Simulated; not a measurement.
Results of a calculation; reference values are marked as such.
Species: Ti. Configuration: [Ar] 3d2 4s2. Level of theory: non-relativistic Kohn-Sham, revPBE, spin-polarised, spherical densities, point nucleus; open shells are filled with parallel spins first (a radial shooting solver on a logarithmic mesh with Libxc functionals).

Unscreened Slater integrals over Kohn-Sham orbitals (cm^-1). They are taken over the spin-up orbitals.

integral    value
F0(4s,4s)   56860
F0(4s,3d)   70683
G2(4s,3d)   11561
F0(4s,3p)   73616
G1(4s,3p)  4215.4
F0(4s,3s)   74005
G0(4s,3s)  2931.5
F0(3d,3d)  132170
F2(3d,3d)   59028
F4(3d,3d)   36345
F0(3d,3p)  152880
F2(3d,3p)   70044
G1(3d,3p)   87072
G3(3d,3p)   52032
F0(3d,3s)  157020
G2(3d,3s)   65101
F0(3p,3p)  182410
F2(3p,3p)   91509
F0(3p,3s)  188390
G1(3p,3s)  125190
F0(3s,3s)  195000

Derived for the open shells (J is the average intra-shell exchange parameter used in DFT+U). 3d: Racah B = F2/49 - 5 F4/441 = 792.6 cm^-1, C = 35 F4/441 = 2885 cm^-1, C/B = 3.64, F4/F2 = 0.616, J = (F2 + F4)/14 = 6812 cm^-1.

The calculation behind this needed 0.19 s on one thread (processor not recorded).
